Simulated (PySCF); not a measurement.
Choosing a molecule for a target property.

All species are isolated and taken at one optimised geometry, non-relativistic unless stated; the electronic structure was computed with PySCF and density fitting.

Dipoles, sizes and rotational constants follow the conformer. The torsions of the flexible species, by atom-mapped SMILES:
- `[CH2:1]=[CH:2][C:3](=[CH2:4])/[CH:5]=[CH:6]\[CH3:7]`: C1–C2–C3–C4 174°, C2–C3–C5–C6 -64°
- `[CH2:1]=[C:2]1[CH:3]=[C:4]1[CH2:5][CH2:6][CH3:7]`: C3–C4–C5–C6 0°, C4–C5–C6–C7 180°
- `[CH3:1][S:2][SiH2:3][N:4]([CH3:5])[CH3:6]`: C1–S2–Si3–N4 -146°, S2–Si3–N4–C5 -135°
- `[OH:1][c:2]1[cH:3][cH:4][c:5]([CH2:6][F:7])[cH:8][cH:9]1`: C4–C5–C6–F7 180°, H–O1–C2–C3 0°
- `[CH3:1][O:2][c:3]1[cH:4][cH:5][cH:6][cH:7][c:8]1[F:9]`: C1–O2–C3–C4 0°
- `[OH:1][CH2:2][c:3]1[cH:4][cH:5][cH:6][cH:7][c:8]1[F:9]`: O1–C2–C3–C4 19°, H–O1–C2–C3 64°

The conformers of `C1=C[C@H]2CC[C@@H]1C2` aren't listed.

Task: Wanted: lowest triplet excitation (Tamm–Dancoff) between 3.4 eV and 4 eV (TDA wB97X-D/def2-SVPD) and HOMO energy above -10 eV (wB97X-D/def2-SVPD), at PBE0-D3(BJ)/def2-SVP geometries. Which candidate meets both?
A. `C1=CC=C2CC3=CC=CC=C3[CH+]C2=C1`
B. `C=C1C=C1CCC`
C. `[C@H]12C[C@H](CC1)C=C2`
D. `C=CC(=C)/C=C\C`

Result: B. Computed values:
```csv
species,lowest triplet excitation (Tamm–Dancoff),HOMO energy
C1=CC=C2CC3=CC=CC=C3[CH+]C2=C1,2.29 eV,-12.95 eV
C=CC(=C)/C=C\C,3.16 eV,-8.34 eV
C=C1C=C1CCC,3.67 eV,-7.52 eV
[C@H]12C[C@H](CC1)C=C2,4.17 eV,-8.67 eV
```

Task: Wanted: lowest singlet excitation between 5.3 eV and 6 eV (TDDFT wB97X-D/def2-SVPD) and HOMO–LUMO gap above 9.4 eV (wB97X-D/def2-SVPD), at PBE0-D3(BJ)/def2-SVP geometries. Which candidate meets both?
A. `C=CC(=C)/C=C\C`
B. `c1ccc2c(c1)[CH+]c1ccccc1C2`
C. `COc1ccccc1F`
D. `C=C1C=C1CCC`
E. `C1[C@@H]2C=C[C@H](C1)C2`
F. `CS[SiH2]N(C)C`
G. `OC1=CC=C(CF)C=C1`

Result: F. Computed values:
```
                   species  lowest singlet excitation  HOMO–LUMO gap
c1ccc2c(c1)[CH+]c1ccccc1C2                    3.18 eV        6.92 eV
               C=C1C=C1CCC                    4.75 eV        9.22 eV
          OC1=CC=C(CF)C=C1                    5.08 eV        9.52 eV
               COc1ccccc1F                    5.22 eV        9.73 eV
            C=CC(=C)/C=C\C                    5.42 eV        9.11 eV
             CS[SiH2]N(C)C                    5.70 eV       10.14 eV
   C1[C@@H]2C=C[C@H](C1)C2                    6.62 eV       10.80 eV
```

Task: Wanted: electronic spatial extent ⟨r²⟩ about the centre of nuclear charge above 1170 bohr² (wB97X-D/def2-SVPD) and dipole moment below 1.5 D (wB97X-D/def2-SVPD), at PBE0-D3(BJ)/def2-SVP geometries. Which candidate meets both?
A. `S([SiH2]N(C)C)C`
B. `C(=C/C)/C(C=C)=C`
C. `OCc1ccccc1F`
D. `C=C1C=C1CCC`

Result: A. Computed values:
```csv
species,electronic spatial extent ⟨r²⟩ about the centre of nuclear charge,dipole moment
C(=C/C)/C(C=C)=C,836 bohr²,0.43 D
C=C1C=C1CCC,1160 bohr²,2.85 D
OCc1ccccc1F,1176 bohr²,1.69 D
S([SiH2]N(C)C)C,1209 bohr²,1.24 D
```

Timing: 8 timed runs behind this (TDDFT wB97X-D/def2-SVPD; inputs of 16 to 25 atoms) took 64 s to 3.5 min of wall time each (median 2.4 min), on one thread of Arm Neoverse V1 (where recorded). Some hosts were shared, so the times are rough.
